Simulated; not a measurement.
Reactions of `CC(C)=[Se]`.

Calculated with an electronic-structure code (gas phase, PBE0-D4/def2-TZVP geometries, no zero-point term in ΔE). CCSD(T)/CBS is the MP2 limit (def2-TZVPP, def2-QZVPP) plus CCSD(T) − MP2 in def2-TZVPP, frozen cores. This one scheme is used for every species, atoms too. No spin–orbit coupling; open shells (•) take unrestricted orbitals. Spin–orbit coupling would lower the free atoms: a little for C; clearly for Se. For Se outer-core shells are correlated without core-valence functions, so the limit isn't a true one: a few kJ/mol of doubt a bond, and 10 to 20 or more in all where bonds break to atoms. Scalar relativity is left out up to krypton. Each species was taken in one conformer, which may not be the lowest.

(1) Order these by ΔE at CCSD(T)/CBS, lowest first. (Estimate.)
A. `CC(C)=[Se]` + `CC[NH][AlH2]` → `CC[N](C)[AlH2]` + `CC=[Se]`
B. `CC(C)=[Se]` + H₂S → `CC(S)=[Se]` + CH₄
C. `CC(C)=[Se]` + H₂ → `CC=[Se]` + CH₄
D. `CC(C)=[Se]` → `CC=[Se]` + `[CH2]` (triplet)
E. `CC(C)=[Se]` + `FC1NCO1` → `CN1COC1F` + `CC=[Se]`
F. `CC(C)=[Se]` → 3 C• + 6 H• + Se•
G. `CC(C)=[Se]` + `Sc1ccccc1` → `CSc1ccccc1` + `CC=[Se]`

Largest T1 diagnostic: 0.016, for `CC(S)=[Se]`.

## Answers

(1) C (-0.47 eV), B (-0.14 eV), G (+0.24 eV), E (+0.40 eV), A (+0.59 eV), D (+4.74 eV), F (+39.36 eV).

Wall-clock times of runs on species here: PBE0-D4/def2-TZVP vibrational analysis (9 runs), 0.15 s to 5 min each. They ran on 2 to 4 threads of various AMD EPYC and Arm Neoverse processors (where recorded), plus one NVIDIA H100 GPU for one of the runs. Some shared hosts and GPUs; development build.
